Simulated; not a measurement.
The sulfur ion S2+, configuration [Ne] 3s2 3p2. All-electron calculation, Dirac Kohn-Sham, PBEsol, spin-unpolarised, spherical densities, finite nucleus; open shells are shared between the two j in proportion to 2j + 1; Fermi nuclear charge, rms radius 3.2611 fm. Program: a radial shooting solver on a logarithmic mesh with Libxc functionals.

Normalised radial functions P(r) = r R(r) (large component), r in bohr:

r	1s1/2	2p1/2
0.00519	0.6041	0.0039
0.006651	0.7549	0.0061
0.008523	0.9373	0.0097
0.01101	1.1616	0.0156
0.01411	1.4143	0.0246
0.01822	1.7079	0.0393
0.02335	2.0136	0.0615
0.02993	2.3206	0.0952
0.03866	2.6059	0.1475
0.04954	2.8078	0.2218
0.06348	2.8854	0.3265
0.082	2.7858	0.4731
0.1051	2.4905	0.6548
0.1347	2.0198	0.8695
0.1739	1.4291	1.1043
0.2229	0.8721	1.3068
0.2879	0.4252	1.4354
0.369	0.1641	1.4317
0.4728	0.0460	1.2787
0.6108	0.0081	0.9898
0.7827	0.0009	0.6550
1.003	0.0001	0.3561
1.296	0.0000	0.1477
1.66	0.0000	0.0462
2.128	0.0000	0.0098
2.748	0.0000	0.0012
3.522	0.0000	0.0001
4.549	0.0000	0.0000
5.83	0.0000	0.0000
7.471	0.0000	0.0000

1s1/2: eigenvalue -2428.0 eV, 0 radial nodes, <r> = 0.0970 bohr, 90 % of the charge inside 0.173 bohr. 2p1/2: eigenvalue -182.91 eV, 0 radial nodes, <r> = 0.441 bohr, 90 % of the charge inside 0.734 bohr.

Time and hardware: the calculation behind this needed 0.11 s of wall time on one thread (processor not recorded).
